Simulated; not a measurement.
Isolated molecules relaxed with PBE0-D4/def2-TZVP; ΔE leaves out vibrations. CCSD(T)/CBS adds triple-zeta CCSD(T) − MP2 to the extrapolated MP2 energy (def2 sets, frozen cores). This one scheme is used for every species. DFT in def2-TZVPP. B3LYP here is the variant with VWN-RPA as its local correlation; programs differ in this. HSE06 is defined as in plane-wave codes. For Se outer-core shells are correlated without core-valence functions, which leaves a few kJ/mol of doubt a bond. Scalar relativity is left out up to krypton. Each species was taken in one conformer, which may not be the lowest.

`C[SiH](Cl)[SeH]` + H₂ → H₂Se + `C[SiH2]Cl`  (hydrogenolysis of the Se–Si bond)

CCSD(T)/CBS gives +11.9 kcal/mol.

(1) Another level gave +11.9 kcal/mol. Which?
A. CAM-B3LYP-D4/def2-TZVPP
B. HSE06-D4/def2-TZVPP
C. B3LYP/def2-TZVPP
D. HSE06/def2-TZVPP

(2) What do rigid-rotor, harmonic-oscillator terms from PBE0-D4/def2-TZVP frequencies (298.15 K, 1 bar) make of the CCSD(T)/CBS value? (Best estimate.)

Largest T1 diagnostic among the species: 0.009.

Answers

(1) B. HSE06-D4 11.9, B3LYP 7.7, CAM-B3LYP-D4 9.1, HSE06 10.2 kcal/mol.

(2) Computed: ΔZPE = +1.9 kcal/mol, ΔH = +12.8 kcal/mol, ΔS = 31 J/(mol·K), ΔG = +10.6 kcal/mol.

At CCSD(T), def2-SVP lies −5.2 kcal/mol from the extrapolated value and def2-TZVPP −1.7 kcal/mol. From BLYP to BHLYP (50 % exact exchange), in def2-TZVPP and without D4, ΔE moves by −0.7 kcal/mol. In def2-TZVPP, CCSD(T) changes the Hartree–Fock value by +5.7 kcal/mol (the triples alone add +1.4 kcal/mol) and MP2 changes it by +8.5 kcal/mol.

CCSD(T)/CBS has its own doubt, a few kJ/mol and more with outer-core shells, so smaller differences from it don't rank the levels.

Wall times of runs on species here (2 to 9 atoms): CCSD(T)/def2-SVP single point (4 runs), 0.1 to 2.7 s each; CAM-B3LYP-D4/def2-TZVPP single point (4 runs), 0.1 to 3.8 s each; PBE0-D4/def2-TZVP relaxation (4 runs), 0.15 to 17 s each; PBE0-D4/def2-TZVP vibrational analysis (4 runs), 0.15 to 85 s each. They ran on 2 to 4 threads of AMD EPYC 7R13 or Intel Xeon Platinum 8581C (where recorded). Some hosts were shared, so the times are rough. The program was a development build.
